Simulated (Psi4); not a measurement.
Psi4 was given this input:
```
memory 2 GB

molecule {
0 3
Si    0.00000000    0.00000000    0.00000000
}

set {
  basis pcseg-2
  reference uhf
  freeze_core true
}

energy('mp2')
print_variables()
```

### Question
Predict the MP2 correlation energy from MP2/pcseg-2 run with Psi4.

### Answer
-0.0495 Eh

### Question
Predict the SCF-reference <S^2> from MP2/pcseg-2.

### Answer
2.008

### Question
Give the total energy at the level MP2/pcseg-2.

### Answer
-288.897668 Ha

### Question
What number of basis functions does MP2/pcseg-2 give?

### Answer
34

These values belong to the state on which the SCF converged, which isn't shown to be the lowest.
